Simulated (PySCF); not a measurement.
# Relatives of `CC(C)Sc1ccccc1` (C9H12S): ionisation energy (adiabatic, 0 K with zero-point energy, eV)

Energies: ωB97X-D3(BJ)/ma-def2-SVP (PySCF, density fitting, integration grid level 2) on PBE0-D3(BJ)/def2-SVP structures. The prefix ma- adds one diffuse s and one diffuse p function on all atoms but H. Zero-point energies come from unscaled GFN2-xTB harmonic frequencies. These were taken at the GFN2-xTB minima.

Starting point: `CC(C)Sc1ccccc1` (C9H12S), 7.92.

```
                                             molecule  value  change
     1-methoxynaphthalene, COc1cccc2ccccc12 (C11H10O)   7.50   -0.42
                               COc1ccccc1SC (C8H10OS)   7.62   -0.30
2-(methylthio)naphthalene, CSc1ccc2ccccc2c1 (C11H10S)   7.63   -0.29
                          C[As](C)Cc1ccccc1 (C9H13As)   7.70   -0.22
```

Gas phase, one low conformer a species, no spin-orbit coupling; the best conformer of a species may have been missed, which can turn small differences round.

Q: How does the value change on going from the starting point to dimethylphenylphosphine, `CP(C)c1ccccc1` (C8H11P)?

A: It falls by 0.44 to 7.48.

Run times: 6 timed runs behind this (inputs of 20 to 23 atoms) took 9.1 to 54 min of wall time each (median 12 min), on one thread of various Arm Neoverse and Intel Xeon processors. The hosts were shared, so the times are rough.
